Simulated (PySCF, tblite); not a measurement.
Isomers of C8H14N2. Level: GFN2-xTB in tblite, geometry and Hessian alike; calculated harmonic values, unscaled, isolated species. Against measured fundamentals such values can be off by several per cent, at times by over 20. One conformer each.

Electronic energies: PBE0/pcSseg-1 single points on the GFN2-xTB geometries (PySCF, gas phase).

| SMILES | electronic energy, lowest = 0 (kJ/mol) |
| --- | --- |
| CCCCn1nccc1C | 7.1 |
| C1=NN(C2CCCC2)CC1 | 91.8 |
| Cc1cnn(CC(C)C)c1 | 10.6 |
| CCc1cnn(CC)c1C | 0.0 |

How do GFN2-xTB zero-point energies change the relative energies?

| SMILES | ZPE (kJ/mol) | of it from modes above 1550 cm⁻¹ | electronic (kJ/mol) | with ZPE, lowest = 0 (kJ/mol) | lowest mode (cm⁻¹) | rings |
| --- | --- | --- | --- | --- | --- | --- |
| CCc1cnn(CC)c1C | 546.1 | 262.8 | 0.0 | 0.0 | 45 | 1 |
| CCCCn1nccc1C | 548.3 | 262.8 | 7.1 | 9.3 | 43 | 1 |
| Cc1cnn(CC(C)C)c1 | 546.0 | 263.7 | 10.6 | 10.5 | 15 | 1 |
| C1=NN(C2CCCC2)CC1 | 553.8 | 260.4 | 91.8 | 99.5 | 37 | 2 |

The zero-point energies span 7.8 kJ/mol, from `Cc1cnn(CC(C)C)c1` to `C1=NN(C2CCCC2)CC1`. The order is unchanged.

And how do the electronic energies of GFN2-xTB itself compare?

`CCc1cnn(CC)c1C` 0.0; `CCCCn1nccc1C` 12.6; `Cc1cnn(CC(C)C)c1` 9.1; `C1=NN(C2CCCC2)CC1` 45.4 kJ/mol, lowest = 0. Against the energies above, taken from the same isomer `CCc1cnn(CC)c1C`, the largest difference is 46.4 kJ/mol.

What do entropy and thermal enthalpy add at 298.15 K and 1 bar (rigid rotor, harmonic oscillator, one conformer each)?

```tsv
SMILES	point group	symmetry number	S (J/(mol K))	H − H(0) (kJ/mol)	ZPE + H − H(0) − TS (kJ/mol)
CCc1cnn(CC)c1C	C1	1	441.2	32.42	447.0
CCCCn1nccc1C	C1	1	429.6	30.89	451.1
C1=NN(C2CCCC2)CC1	C1	1	402.3	26.82	460.7
```

Not tabulated: `Cc1cnn(CC(C)C)c1` (lowest mode only 15 cm⁻¹).

Wall-clock times with 24 atoms in the input, where recorded: PBE0/pcSseg-1 NMR shielding in PySCF (4 runs), 27 s to 2.6 min each. They ran on one thread of AMD EPYC 9R45 or Arm Neoverse V1 (where recorded). The times give a sense of scale. Some hosts were shared with other jobs.
